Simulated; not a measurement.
The numbers below are computed, except where a source is named.
Ionisation of Ac, [Rn] 6d1 7s2, to Ac+, [Rn] 7s2, under several functionals. Scalar-relativistic Kohn-Sham, spin-polarised, spherical densities, point nucleus; open shells are filled with parallel spins first (spin-orbit coupling, left out, can overturn this in heavy ions); a radial shooting solver on a logarithmic mesh with Libxc functionals.

functional,E(Ac) (hartree),Exc (hartree),IE (eV),-e(HOMO) (eV),<r> HOMO (bohr),IE error (eV)
HCTH/407,-25717.5169,-458.9014,5.352,2.589,3.478,-0.028
PBE,-25703.8815,-444.7957,5.233,2.441,3.524,-0.148
B86b exchange with PBE correlation,-25705.5290,-446.4343,5.248,2.451,3.522,-0.132
"LDA (Slater exchange, VWN5 correlation)",-25690.8519,-431.8698,5.366,2.535,3.508,-0.014
"LDA (Slater exchange, Perdew-Wang correlation)",-25690.8158,-431.8333,5.364,2.531,3.509,-0.016
OLYP,-25712.3623,-453.5522,5.019,2.246,3.487,-0.361
revPBE,-25704.3679,-445.2855,5.197,2.418,3.523,-0.183
Wu-Cohen GGA,-25702.3320,-443.2477,5.264,2.456,3.511,-0.116
BP86,-25706.5326,-447.4292,5.362,2.552,3.513,-0.018

NIST Atomic Spectra Database: 5.380 eV (measured). Closest: LDA (Slater exchange, VWN5 correlation). The Delta-SCF values span 0.35 eV, the total energies 26.70 hartree. The highest occupied level is 6d. Open shells are spherical and high-spin; term and fine-structure splittings are not resolved. Spin-orbit splitting is averaged out at the scalar-relativistic level.

Time and hardware: 18 timed runs behind this needed 0.32 to 0.37 s of wall time each (median 0.33 s), on one thread (processor not recorded).
